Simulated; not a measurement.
`[SiH3]C[SiH]1CO1` + `O[SiH](O)Br` → `O[SiH](Br)O[SiH3]` + `C[SiH]1CO1`  (ligand exchange at the Si–C bond)

Program: an electronic-structure code. Geometries: PBE0-D4/def2-TZVP. ΔE: electronic, gas phase. CCSD(T)/CBS adds triple-zeta CCSD(T) − MP2 to the extrapolated MP2 energy (def2 sets, frozen cores). DFT in def2-TZVPP. B3LYP here is the variant with VWN-RPA as its local correlation; programs differ in this. For Br outer-core shells are correlated without core-valence functions, which leaves a few kJ/mol of doubt a bond. Scalar relativity is left out up to krypton. Each species was taken in one conformer, which may not be the lowest.

(1) Is it downhill or uphill in electronic energy at CCSD(T)/CBS, and by how much? (Estimate.)

(2) What do these levels give: PBE-D4, PBE0-D4, ωB97M-V, PBE, r2SCAN, B3LYP, MP2/def2-TZVPP, CCSD/def2-TZVPP, CCSD(T)/def2-TZVPP, HF/def2-QZVPP, HF/CBS(def2), CCSD/CBS(def2)? (An estimate is asked.)

Largest T1 diagnostic among the species: 0.013.

Answers

(1) The calculation gave: Downhill: ΔE = -101.3 kJ/mol.

(2) The program gave: PBE-D4 -86.4, PBE0-D4 -91.4, ωB97M-V -99.2, PBE -86.5, r2SCAN -98.1, B3LYP -105.0, MP2/def2-TZVPP -101.4, CCSD/def2-TZVPP -103.9, CCSD(T)/def2-TZVPP -100.6, HF/def2-QZVPP -124.6, HF/CBS(def2) -124.9, CCSD/CBS(def2) -104.6 kJ/mol.

From PBE to PBE0 (25 % exact exchange), in def2-TZVPP and without D4, ΔE moves by −4.9 kJ/mol. In def2-TZVPP, CCSD(T) changes the Hartree–Fock value by +21.8 kJ/mol (the triples alone add +3.3 kJ/mol) and MP2 changes it by +21.0 kJ/mol.

Wall-clock times of runs on species here (7 to 13 atoms): PBE-D4/def2-TZVPP single point (4 runs), 2.6 to 3.3 s each; B97M-V/def2-TZVPP single point (3 runs), 7 to 12 s each; PBE0-D4/def2-TZVP relaxation (4 runs), 23 s to 4.5 min each; CCSD(T)/def2-TZVPP single point (4 runs), 82 s to 4.2 min each. They ran on 2 to 4 threads of various AMD EPYC and Arm Neoverse processors (where recorded). Some hosts were shared with other jobs. The program was a development build.
